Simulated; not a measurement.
Values are calculated unless marked as measured or tabulated.
Question: These are the eigenvalues of the occupied orbitals of an atom or ion with whole-number occupations (eV). Code: a radial shooting solver on a logarithmic mesh with Libxc functionals. Model: Dirac Kohn-Sham, exchange-only PBE, spin-unpolarised, spherical densities, finite nucleus; Fermi nuclear charge, rms radius of each element as measured or else 0.836 A^(1/3) + 0.57 fm.

orbital  eigenvalue
1s1/2     -102784.5
2s1/2     -20163.94
2p1/2     -19481.37
2p3/2     -16573.42
3s1/2     -6228.280
3p1/2     -5919.622
3p3/2     -5251.254
3d3/2     -4752.518
3d5/2     -4613.183
4s1/2     -2615.230
4p1/2     -2478.181
4p3/2     -2278.325
4d3/2     -2059.635
4d5/2     -2019.151
4f5/2     -1752.970

Which element is it, and in what charge state? The configuration may be excited. Open shells, if any, fill j = l - 1/2 first.

Answer: Z = 87, francium, charge +40: Fr40+ in [Kr] 4d10 4f1. The list shows which subshells hold electrons but not how many an open one holds; the 1s level, -3777.3 hartree, gives Z - s = 86.9 by -(Z - s)^2/2, which with screening and relativity narrows Z to a few neighbours, and the depths of the outer levels then fix element, charge and occupations together.

The run behind this needed 0.13 s of wall time on one thread (processor not recorded).
